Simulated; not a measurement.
Reactions of BH3O (`BO`).

Gas-phase electronic energies from the program, PBE0-D4/def2-TZVP geometries. CBS: MP2 limit from def2 TZ/QZ plus the TZ coupled-cluster correction, frozen cores. Small cases extrapolate CCSD(T) itself. Functionals use def2-TZVPP. B3LYP here is the variant with VWN-RPA as its local correlation; programs differ in this. No spin–orbit coupling; open shells (•) take unrestricted orbitals. Bonds to Ge, Zn are less sure, by a few kJ/mol each and by 10 to 20 or more in all where they break to atoms, as the def2 sets lack core-valence functions. Scalar relativity is left out up to krypton. Each species was taken in one conformer, which may not be the lowest.

| reaction | CCSD(T)/CBS(def2) (kcal/mol) |
| --- | --- |
| `BO` + `[CH3][Zn][CH](F)S` → `OBC(F)S` + `[CH3][ZnH]` | -7.3 |
| `BO` + `[NH2][GeH3]` → `B[NH][GeH3]` + H₂O | -2.1 |
| `BO` → H• + `B[O]`• | 110.4 |
| `BO` + `CBCl` → `BB(C)Cl` + H₂O | ? |
| `BO` → `[BH2]`• + `[OH]`• | ? |
| `BO` + `[OH]`• → `[BH]O`• + H₂O | -16.2 |

Q: Fill in the missing values. (Estimate.)

A: Computed: `BO` + `CBCl` → `BB(C)Cl` + H₂O: +36.7 kcal/mol; `BO` → `[BH2]`• + `[OH]`•: +157.9 kcal/mol.

Largest T1 diagnostic: 0.040, for `B[O]`•, so its coupled-cluster energy is less sure.

Extrapolated directly: `BO` → H• + `B[O]`•; `BO` → `[BH2]`• + `[OH]`•; `BO` + `[OH]`• → `[BH]O`• + H₂O.

Wall times of runs on species here (2 to 10 atoms): PBE0-D4/def2-TZVPP single point (13 runs), 0.2 to 4.4 s each; PBE0-D4/def2-TZVP vibrational analysis (13 runs), 0.8 s to 2.6 min each. They ran on 2 to 4 threads of various AMD EPYC, Arm Neoverse and Intel Xeon processors (where recorded). Some hosts were shared, so the times are rough. The program was a development build.
